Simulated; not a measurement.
Program: an electronic-structure code. Geometries: PBE0-D4/def2-TZVP. ΔE: electronic, gas phase. CCSD(T)/CBS is the MP2 limit (def2-TZVPP, def2-QZVPP) plus CCSD(T) − MP2 in def2-TZVPP, frozen cores. Functionals use def2-TZVPP. Scalar relativity is left out up to krypton.

Consider the formal exchange of groups at a Zn–C bond: `C[CH](F)[ZnH]` + `C[SiH2]F` → `C[SiH](F)[ZnH]` + `CCF`.

| level | ΔE (kJ/mol) | difference from CCSD(T)/CBS |
| --- | --- | --- |
| r2SCAN-D4 | -47.6 | -1.6 |
| B2PLYP | -46.1 | -0.1 |
| PBE0 | -55.8 | -9.8 |
| HF/def2-TZVPP | -56.4 | -10.4 |
| SCS-MP2/def2-TZVPP | -41.1 | 4.9 |
| CCSD/def2-TZVPP | -46.4 | -0.4 |
| CCSD(T)/def2-TZVPP | -44.7 | 1.3 |
| MP2/def2-QZVPP | -40.6 | 5.4 |
| HF/CBS(def2) | -55.6 | -9.6 |
| MP2/CBS(def2) | -41.4 | 4.6 |
| CCSD(T)/CBS | -46.0 | 0 |

Largest T1 diagnostic among the species: 0.014.

In def2-TZVPP, CCSD(T) changes the Hartree–Fock value by +11.8 kJ/mol (the triples alone add +1.8 kJ/mol) and MP2 changes it by +16.3 kJ/mol. From PBE to PBE0 (25 % exact exchange), in def2-TZVPP and without D4, ΔE moves by −3.0 kJ/mol.

CCSD(T)/CBS has its own doubt, a few kJ/mol, so smaller differences from it don't rank the levels.

Wall times of runs on species here (8 to 9 atoms): PBE0-D4/def2-TZVPP single point (4 runs), 1.6 to 2.6 s each on 2 to 4 threads; PBE0-D4/def2-TZVP vibrational analysis (2 runs), 30 to 59 s each on 2 threads. They ran on various AMD EPYC and Arm Neoverse processors (where recorded). Some hosts were shared, so the times are rough. The program was a development build.
